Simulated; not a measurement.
`C[SiH](O)[SiH2]O` + `[NH2][GeH2][CH2]Cl` → `C[SiH](O)[SiH3]` + `[NH2][GeH]([OH])[CH2]Cl`  (redistribution)

Computed with an electronic-structure code on PBE0-D4/def2-TZVP structures; ΔE is electronic, products minus reactants. CCSD(T)/CBS is the MP2 limit (def2-TZVPP, def2-QZVPP) plus CCSD(T) − MP2 in def2-TZVPP, frozen cores. For Ge outer-core shells are correlated without core-valence functions, which leaves a few kJ/mol of doubt a bond. Scalar relativity is left out up to krypton. Each species was taken in one conformer, which may not be the lowest.

```json
{"level": "CCSD(T)/def2-TZVPP", "ΔE (kJ/mol)": "30.5"}
{"level": "HF/def2-QZVPP", "ΔE (kJ/mol)": "33.6"}
```

Problem. What does CCSD(T)/CBS give? (An estimate is asked.)

Solution. The calculation gave: +33.9 kJ/mol. The listed levels differ from it by -3.4, -0.3 kJ/mol.

Largest T1 diagnostic among the species: 0.012.

CCSD(T)/CBS has its own doubt, a few kJ/mol and more with outer-core shells, so smaller differences from it don't rank the levels.

Wall times of runs on species here (10 to 13 atoms): PBE0-D4/def2-TZVPP single point (4 runs), 3.1 to 7 s each on 2 to 4 threads; PBE0-D4/def2-TZVP vibrational analysis, 2.4 min on 4 threads. They ran on various AMD EPYC and Arm Neoverse processors (where recorded). Some hosts were shared, and the program was a development build.
